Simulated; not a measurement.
Ac V, configuration [Hg] 6p5 (the NIST ground configuration).

Method: scalar-relativistic Kohn-Sham, PBE, spin-polarised, spherical densities, finite nucleus; open shells are filled with parallel spins first (spin-orbit coupling, left out, can overturn this in heavy ions); Fermi nuclear charge, rms radius 5.6697 fm; computed with a radial shooting solver on a logarithmic mesh with Libxc functionals.

Energy parts (hartree):
total: -25688.4906
kinetic: 29787.5226
electron-nucleus: -64555.1876
Hartree: 9522.7536
exchange-correlation: -443.5793

Orbitals (lengths in bohr, moments of r in powers of bohr):
orbital  occ.  eigenvalue (hartree)   <1/r>      <r^2>      <r>       <r^4>
1s up       1             -3933.108   115.7  0.0002873  0.01433   2.334e-07
1s down     1             -3933.106   115.7  0.0002873  0.01433   2.334e-07
2s up       1             -727.2415   27.25   0.004311  0.06021  0.00003248
2s down     1             -727.2409   27.25   0.004311  0.06021  0.00003248
2p up       3             -611.3000   23.16   0.003791  0.05562  0.00002864
2p down     3             -611.2989   23.16   0.003791  0.05562  0.00002864
3s up       1             -182.3429   10.07    0.02761   0.1553    0.001149
3s down     1             -182.3420   10.07    0.02761   0.1553    0.001149
3p up       3             -149.8530   8.909    0.02926   0.1588    0.001339
3p down     3             -149.8520   8.909    0.02926   0.1588    0.001339
3d up       5             -120.1246   8.297    0.02431   0.1442    0.001031
3d down     5             -120.1236   8.297    0.02431   0.1442    0.001031
4s up       1             -46.28416   4.380     0.1287   0.3378     0.02372
4s down     1             -46.28272   4.380     0.1287   0.3378     0.02372
4p up       3             -35.65083   3.884     0.1491   0.3625     0.03251
4p down     3             -35.64931   3.884     0.1491   0.3625     0.03251
4d up       5             -24.42920   3.507     0.1639   0.3773     0.04155
4d down     5             -24.42752   3.507     0.1639   0.3773     0.04154
4f up       7             -12.35689   3.154     0.1687   0.3787     0.05179
4f down     7             -12.35510   3.154     0.1687   0.3786     0.05177
5s up       1             -10.94009   1.943     0.5697   0.7141      0.4566
5s down     1             -10.93627   1.943     0.5697   0.7141      0.4565
5p up       3              -7.72890   1.680     0.7255   0.8041      0.7553
5p down     3              -7.72523   1.680     0.7250   0.8039      0.7538
5d up       5              -4.23198   1.375      1.043   0.9583       1.659
5d down     5              -4.22583   1.376      1.040   0.9567       1.644
5f up       0              -1.21467  0.8251      2.961    1.577       16.19
5f down     0              -1.19371  0.8305      2.941    1.570       16.14
6s up       1              -2.73826  0.8341      2.739    1.569       10.55
6s down     1              -2.71071  0.8370      2.730    1.566       10.51
6p up       3              -1.94420  0.6880      3.892    1.869       21.56
6p down     2              -1.91322  0.6878      3.907    1.872       21.81
6d up       0              -1.12952  0.5050      7.080    2.514       72.94
6d down     0              -1.10547  0.4992      7.218    2.538       75.99
7s up       0              -1.04782  0.3986      11.53    3.228       180.5
7s down     0              -1.03533  0.3959      11.65    3.245       184.2

The highest occupied level is 6p down at -52.061 eV. The electron density at the nucleus is 5.31e+06 e/bohr^3 (large components only). For comparison, the ionisation energy in NIST's Atomic Spectra Database is 55 eV (theoretical). In exact Kohn-Sham theory the highest level is minus the ionisation energy, but local and semilocal functionals leave it too shallow, through self-interaction and a potential that decays too fast; potentials with the right tail come closer. Summed over all electrons, <r^2> = 46.52 bohr^2, which gives a Langevin (diamagnetic) susceptibility term of -36.8 x 10^-6 cm^3/mol. The spin density at the nucleus is -9.64 e/bohr^3 (1s -1.17, 2s 0.38, 3s 0.42, 4s 0.24, 5s 0.91, 6s -10.42). Spin moment in Bohr magnetons: 1. The density falls to 0.001 e/bohr^3 at r = 3.53 bohr.

The calculation behind this needed 0.3 s of wall time on one thread (processor not recorded).
